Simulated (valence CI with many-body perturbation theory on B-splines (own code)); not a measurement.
E1 transitions of Mc102+

Method: configuration interaction combined with many-body perturbation theory (CI+MBPT): three valence electrons over a frozen Dirac-Fock core [Ne], radial functions for each j: 11 s, 11 p, 10 d, 8 f, 5 g, 2 h, with the one-electron correlation potential Σ1 (screened to all orders), the two-electron term Σ2, the three-electron term Σ3, Breit, model QED; selected single and double excitations, second order for the rest, scaled by the run's own slope (own B-spline code, finite nucleus).

The last digits are not significant, and no measured levels were compared; by estimate large intervals hold to a few tenths of a per cent, small ones and those within an open d or f shell to about a per cent. The start configuration was taken from a lighter ion of the sequence.

Lines 201 to 250 of 568 in falling wavelength, among levels below 105950 × 10³ cm⁻¹, chosen from the strongest by gf and those to the six lowest levels. Wavelengths and rates use the calculated energies. Electric multipoles are in the length gauge with retardation, E1 and E2 with the static RPA response of the core. Weak lines are less certain than strong ones. Lines between different terms over intervals too small for the method are left out, as are lines whose strength nearly cancels. The highest levels of a list are the least certain.

Levels are named by their leading jj configuration (3d3/2^4 stands for four electrons in 3d with j = 3/2), which in mixed levels can hold well under half, so a name can repeat and another be missing. Letters in brackets count levels of one name in rising energy.

```
λ vac (nm)                          Upper                          Lower   A (s⁻¹)  S (a.u.) with core polarisation  S without
    0.3229          (3p3/2^2 3d3/2) J=5/2     (3s 3p3/2 3d3/2) J=3/2 [b]  2.17e+14                         2.16e-02   2.19e-02
    0.3228  (3p1/2 3p3/2 3d3/2) J=5/2 [a]         (3s 3p1/2 3d3/2) J=5/2  3.16e+13                         3.15e-03   3.18e-03
    0.3227          (3p3/2^2 3d3/2) J=1/2     (3s 3p3/2 3d3/2) J=3/2 [b]  4.09e+13                         1.36e-03   1.37e-03
    0.3226  (3p3/2 3d3/2 3d5/2) J=7/2 [b]         (3s 3d3/2 3d5/2) J=9/2  3.43e+13                         4.54e-03   4.59e-03
    0.3225  (3p3/2 3d3/2 3d5/2) J=3/2 [b]     (3s 3d3/2 3d5/2) J=3/2 [b]  5.48e+13                         3.63e-03   3.67e-03
    0.3224      (3p3/2^2 3d3/2) J=3/2 [b]     (3s 3p3/2 3d3/2) J=1/2 [c]  2.19e+14                         1.45e-02   1.47e-02
    0.3223  (3p3/2 3d3/2 3d5/2) J=7/2 [a]     (3s 3d3/2 3d5/2) J=5/2 [a]  1.10e+14                         1.46e-02   1.47e-02
    0.3223  (3p3/2 3d3/2 3d5/2) J=3/2 [c]         (3s 3d3/2 3d5/2) J=1/2  1.12e+14                         7.38e-03   7.46e-03
    0.3223      (3p3/2^2 3d5/2) J=5/2 [a]     (3s 3p3/2 3d5/2) J=3/2 [b]  1.64e+14                         1.63e-02   1.64e-02
    0.3222          (3p1/2 3d3/2^2) J=5/2          (3p1/2^2 3d3/2) J=3/2  5.00e+13                         4.95e-03   5.01e-03
    0.3221      (3p3/2 3d3/2^2) J=3/2 [b]             (3s 3d3/2^2) J=1/2  2.62e+14                         1.73e-02   1.75e-02
    0.3220  (3p3/2 3d3/2 3d5/2) J=7/2 [c]     (3s 3d3/2 3d5/2) J=5/2 [b]  7.36e+13                         9.70e-03   9.80e-03
    0.3219  (3p3/2 3d3/2 3d5/2) J=5/2 [c]     (3s 3d3/2 3d5/2) J=5/2 [b]  4.43e+13                         4.38e-03   4.43e-03
    0.3218          (3p1/2 3p3/2^2) J=3/2     (3s 3p1/2 3p3/2) J=3/2 [b]  2.35e+13                         1.54e-03   1.56e-03
    0.3217      (3d3/2^2 3d5/2) J=5/2 [a]  (3p1/2 3d3/2 3d5/2) J=3/2 [b]  1.99e+13                         1.97e-03   1.99e-03
    0.3215  (3p1/2 3p3/2 3d5/2) J=5/2 [a]         (3s 3p1/2 3d5/2) J=7/2  1.61e+13                         1.59e-03   1.60e-03
    0.3215     (3s 3p3/2 3d3/2) J=3/2 [b]             (3s^2 3d3/2) J=3/2  9.10e+13                         5.97e-03   6.03e-03
    0.3215  (3p3/2 3d3/2 3d5/2) J=5/2 [a]     (3s 3d3/2 3d5/2) J=3/2 [a]  5.97e+13                         5.87e-03   5.93e-03
    0.3214  (3p3/2 3d3/2 3d5/2) J=9/2 [b]     (3s 3d3/2 3d5/2) J=7/2 [b]  1.80e+14                         2.94e-02   2.97e-02
    0.3214          (3p3/2^2 3d5/2) J=3/2     (3s 3p3/2 3d5/2) J=5/2 [b]  1.27e+14                         8.33e-03   8.41e-03
    0.3214  (3p1/2 3p3/2 3d5/2) J=5/2 [b]         (3s 3p1/2 3d5/2) J=3/2  4.16e+13                         4.09e-03   4.13e-03
    0.3214  (3p1/2 3p3/2 3d3/2) J=3/2 [a]         (3s 3p1/2 3d3/2) J=5/2  4.82e+13                         3.16e-03   3.19e-03
    0.3213          (3p3/2 3d3/2^2) J=5/2             (3s 3d3/2^2) J=3/2  2.21e+14                         2.17e-02   2.20e-02
    0.3213  (3p3/2 3d3/2 3d5/2) J=1/2 [a]     (3s 3d3/2 3d5/2) J=3/2 [a]  1.01e+14                         3.29e-03   3.33e-03
    0.3213  (3p3/2 3d3/2 3d5/2) J=5/2 [b]     (3s 3d3/2 3d5/2) J=3/2 [a]  9.44e+13                         9.28e-03   9.37e-03
    0.3212          (3p3/2^2 3d5/2) J=3/2     (3s 3p3/2 3d5/2) J=3/2 [b]  1.20e+14                         7.82e-03   7.90e-03
    0.3211          (3p3/2^2 3d5/2) J=7/2     (3s 3p3/2 3d5/2) J=7/2 [a]  1.04e+14                         1.37e-02   1.38e-02
    0.3211          (3p3/2 3d3/2^2) J=1/2             (3s 3d3/2^2) J=3/2  1.40e+14                         4.59e-03   4.64e-03
    0.3211          (3p3/2^2 3d5/2) J=9/2     (3s 3p3/2 3d5/2) J=7/2 [a]  2.18e+13                         3.56e-03   3.59e-03
    0.3211  (3p3/2 3d3/2 3d5/2) J=5/2 [b]     (3s 3d3/2 3d5/2) J=7/2 [a]  2.01e+13                         1.97e-03   1.99e-03
    0.3211  (3p3/2 3d3/2 3d5/2) J=3/2 [c]     (3s 3d3/2 3d5/2) J=3/2 [b]  1.06e+14                         6.93e-03   7.01e-03
    0.3211  (3p1/2 3p3/2 3d5/2) J=5/2 [b]     (3s 3p1/2 3d5/2) J=5/2 [b]  1.83e+13                         1.79e-03   1.81e-03
    0.3210  (3p1/2 3p3/2 3d5/2) J=7/2 [a]     (3s 3p1/2 3d5/2) J=5/2 [a]  1.27e+14                         1.66e-02   1.67e-02
    0.3210      (3p3/2^2 3d3/2) J=3/2 [b]     (3s 3p3/2 3d3/2) J=5/2 [b]  1.70e+14                         1.11e-02   1.12e-02
    0.3210                (3p3/2^3) J=3/2             (3s 3p3/2^2) J=3/2  4.00e+14                         2.61e-02   2.64e-02
    0.3210  (3p3/2 3d3/2 3d5/2) J=1/2 [b]         (3s 3d3/2 3d5/2) J=1/2  2.35e+14                         7.67e-03   7.75e-03
    0.3209          (3p1/2 3p3/2^2) J=5/2         (3s 3p1/2 3p3/2) J=5/2  1.48e+13                         1.45e-03   1.46e-03
    0.3209     (3s 3p3/2 3d5/2) J=7/2 [b]             (3s^2 3d5/2) J=5/2  2.57e+14                         3.36e-02   3.39e-02
    0.3209      (3p3/2^2 3d5/2) J=5/2 [b]     (3s 3p3/2 3d5/2) J=5/2 [b]  2.59e+14                         2.53e-02   2.56e-02
    0.3209     (3s 3p1/2 3p3/2) J=3/2 [b]             (3s^2 3p1/2) J=1/2  4.65e+13                         3.03e-03   3.06e-03
    0.3208  (3p3/2 3d3/2 3d5/2) J=7/2 [c]         (3s 3d3/2 3d5/2) J=9/2  1.97e+13                         2.57e-03   2.60e-03
    0.3208          (3d3/2^2 3d5/2) J=3/2  (3p1/2 3d3/2 3d5/2) J=3/2 [b]  1.04e+14                         6.78e-03   6.85e-03
    0.3206      (3p3/2^2 3d5/2) J=5/2 [b]     (3s 3p3/2 3d5/2) J=3/2 [b]  1.55e+13                         1.51e-03   1.53e-03
    0.3206  (3p1/2 3p3/2 3d3/2) J=1/2 [b]         (3s 3p1/2 3d3/2) J=1/2  4.57e+13                         1.49e-03   1.50e-03
    0.3205  (3p3/2 3d3/2 3d5/2) J=5/2 [d]     (3s 3d3/2 3d5/2) J=3/2 [b]  6.66e+13                         6.49e-03   6.57e-03
    0.3204  (3p3/2 3d3/2 3d5/2) J=5/2 [a]     (3s 3d3/2 3d5/2) J=5/2 [a]  1.41e+13                         1.38e-03   1.39e-03
    0.3204  (3p3/2 3d3/2 3d5/2) J=3/2 [a]  (3p1/2 3p3/2 3d5/2) J=3/2 [b]  3.70e+13                         2.40e-03   2.42e-03
    0.3203  (3p3/2 3d3/2 3d5/2) J=9/2 [a]  (3p1/2 3p3/2 3d5/2) J=7/2 [b]  9.06e+13                         1.47e-02   1.49e-02
    0.3203  (3p3/2 3d3/2 3d5/2) J=3/2 [a]     (3s 3d3/2 3d5/2) J=5/2 [a]  1.10e+14                         7.11e-03   7.18e-03
    0.3203  (3p3/2 3d3/2 3d5/2) J=9/2 [b]         (3s 3d3/2 3d5/2) J=9/2  8.61e+13                         1.40e-02   1.41e-02
```

Cost: the run behind this took 44 s of wall time on one thread of AMD EPYC 9R45 (Zen 5). The host was shared, so the time is rough.
